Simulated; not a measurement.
Computed with frozen-core CCSD(T)/def2-TZVPP // PBE-D3(BJ)/def2-TZVP run with an electronic-structure code. The geometry is that of the parent before the electron was removed.

Input:
```yaml
crystal:
  periodic: [false, false, false]
  atoms:
    - { symbol: In, position_ang: [0.000027, -0.000016, -0.000037] }
    - { symbol: H, position_ang: [1.532985, -0.815514, -0.009254] }
    - { symbol: H, position_ang: [-0.060376, 1.735309, -0.008942] }
    - { symbol: H, position_ang: [-1.472636, -0.919778, 0.018235] }
basis:
  gaussian: { orbitals: def2-TZVPP }
correlation:
  method: ccsd_t
total_charge: 1
magnetization:
  spin_polarized: true
  initial_magnetization: 1
```

Output:

```
WARN dft: RAYON_NUM_THREADS=2 ignored (pool sized by the plan → 2); use --threads N
Functional definition: HF
710 factors; integrals over basis functions are off by at most 9.7e-4 eV
mean field evaluation 1: about -5184.1298 eV, gradient 8.4e0 eV
mean field evaluation 2: about -5184.1289 eV, gradient 8.4e0 eV
mean field evaluation 4: about -5185.0296 eV, gradient 1.8e0 eV
mean field evaluation 8: about -5185.1158 eV, gradient 1.3e-1 eV
mean field evaluation 16: about -5185.1170 eV, gradient 1.4e-6 eV
mean field evaluation 32: about -5185.1172 eV, gradient 6.8e-3 eV
mean field evaluation 64: about -5185.0861 eV, gradient 8.8e-1 eV
mean field evaluation 96: about -5185.0856 eV, gradient 4.5e-1 eV
mean field evaluation 128: about -5184.9716 eV, gradient 2.4e0 eV
mean field -5185.11721001 eV, -190.5495428691 hartree, gradient 5.7e-6 eV, S^2 0.879179; 8 other end points of the search recorded, 0 dependent functions left out
determinant -5185.11721001 eV, -190.5495428691 hartree, with singles and doubles -5193.07462188 eV, -190.8419723616 hartree
determinant -5185.11704820 eV, -190.5495369227 hartree, with singles and doubles -5193.07444624 eV, -190.8419659071 hartree
determinant -5185.11703507 eV, -190.5495364401 hartree, with singles and doubles -5193.07443642 eV, -190.8419655463 hartree
determinant -5185.09472215 eV, -190.5487164556 hartree, with singles and doubles -5193.05906265 eV, -190.8414005706 hartree
determinant -5185.09469707 eV, -190.5487155340 hartree, with singles and doubles -5193.05905255 eV, -190.8414001993 hartree
determinant -5185.09452687 eV, -190.5487092793 hartree, with singles and doubles -5193.05888873 eV, -190.8413941793 hartree
determinant -5185.11721001 eV, -190.5495428691 hartree, with singles and doubles -5193.01307618 eV, -190.8397105991 hartree
determinant -5185.11704820 eV, -190.5495369227 hartree, with singles and doubles -5193.01290718 eV, -190.8397043882 hartree
determinant -5185.11703507 eV, -190.5495364401 hartree, with singles and doubles -5193.01289813 eV, -190.8397040556 hartree
determinant -5185.09472215 eV, -190.5487164556 hartree, with singles and doubles -5193.00288809 eV, -190.8393361934 hartree
determinant -5185.09469707 eV, -190.5487155340 hartree, with singles and doubles -5193.00287655 eV, -190.8393357695 hartree
determinant -5185.09452687 eV, -190.5487092793 hartree, with singles and doubles -5193.00270880 eV, -190.8393296049 hartree
4 core orbitals not correlated
reference -5185.11721001 eV, -190.5495428691 hartree; 8, 7 occupied and 80, 81 virtual orbitals, 710 factors
second order -7.50980534 eV of doubles, -0.00000000 eV of singles
cycle   1  -7.89586689 eV  change   -7.1e-7 eV  update   1.4e-6
perturbative correction -0.20587462 eV, -0.0075657529 hartree
Total energy: -5193.21895152 eV, -190.8472763781 hartree
```

Cost: about 2.6 core-minutes (a rough figure).
